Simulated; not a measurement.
CH₅BClFGe. Total charge 0; spin multiplicity 1. The bonds changed during the relaxation, so this is another structure than the one it started from. Geometry: relaxed with PBE0-D4/def2-TZVP.

```xyz
10

B     0.177    1.824    0.718
Ge   -0.497   -0.026    0.246
C    -0.091   -1.350   -1.106
F    -1.381   -0.931    1.438
Cl    1.589    0.508    1.286
H     0.591    2.466   -0.196
H    -0.317    2.313    1.685
H     0.653   -0.959   -1.799
H    -1.006   -1.592   -1.650
H     0.282   -2.252   -0.621
```

What is the dipole moment at PBE/def2-TZVPP? (Best estimate.)

The program gave: 2.94 D, with components (-0.13, -1.19, -2.68) D in this frame, pointing from negative to positive charge.

And with r2SCAN, B3LYP, ωB97M-V? (Best estimate.)

The program gave: r2SCAN 3.01 D, B3LYP 3.04 D, ωB97M-V 3.10 D.

Give the Mulliken charges with PBE, B3LYP, r2SCAN in def2-TZVPP. (Estimate.)

Computed: 
```
atom    PBE  B3LYP  r2SCAN
  B1  -0.18  -0.12   -0.12
 Ge2   0.60   0.62    0.63
  C3  -0.36  -0.37   -0.28
  F4  -0.33  -0.38   -0.37
 Cl5  -0.17  -0.22   -0.20
  H6   0.03   0.04    0.01
  H7   0.04   0.05    0.02
  H8   0.13   0.13    0.10
  H9   0.12   0.12    0.09
 H10   0.13   0.13    0.11
```

B3LYP here is the variant with VWN-RPA as its local correlation; programs differ in this.

Wall-clock times of runs on this molecule (10 atoms): PBE0-D4/def2-TZVPP single point, 3.2 s; wB97M-V/def2-TZVPP single point, 12 s; PBE0-D4/def2-TZVP relaxation, 40 s. They ran on 4 threads of Arm Neoverse V2. The hosts were shared, so the times are rough. The program was a development build.
